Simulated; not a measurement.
Reaction (formal exchange of groups at a B–Br bond): `CB(Cl)Br` + `[Br][InH2]` → `C[B](Cl)[InH2]` + Br₂

Program: an electronic-structure code. Geometries: PBE0-D4/def2-TZVP. ΔE: electronic, gas phase. CCSD(T)/CBS adds triple-zeta CCSD(T) − MP2 to the extrapolated MP2 energy (def2 sets, frozen cores). Functionals use def2-TZVPP. Elements past krypton have def2 core potentials. For Br, In outer-core shells are correlated without core-valence functions, which leaves a few kJ/mol of doubt a bond. Scalar relativity is left out up to krypton.

```csv
level,ΔE (eV)
BLYP,3.21
CCSD(T)/def2-SVP,3.68
```

Task: What does CCSD(T)/CBS give? (Best estimate.)

Result: Computed: +3.50 eV. The listed levels differ from it by -0.29, 0.18 eV.

Largest T1 diagnostic among the species: 0.014.

In def2-TZVPP, CCSD(T) changes the Hartree–Fock value by −0.26 eV (the triples alone add −0.02 eV) and MP2 changes it by −0.08 eV. At CCSD(T), def2-SVP lies +0.19 eV from the extrapolated value and def2-TZVPP −0.00 eV.

CCSD(T)/CBS has its own doubt, a few kJ/mol and more with outer-core shells, so smaller differences from it don't rank the levels.

Wall times of runs on species here: PBE0-D4/def2-TZVP vibrational analysis (4 runs), 4.8 s to 3.1 min each. They ran on 2 to 4 threads of various AMD EPYC, Arm Neoverse and Intel Xeon processors (where recorded), plus one NVIDIA H100 GPU for one of the runs. Some shared hosts and GPUs; development build.
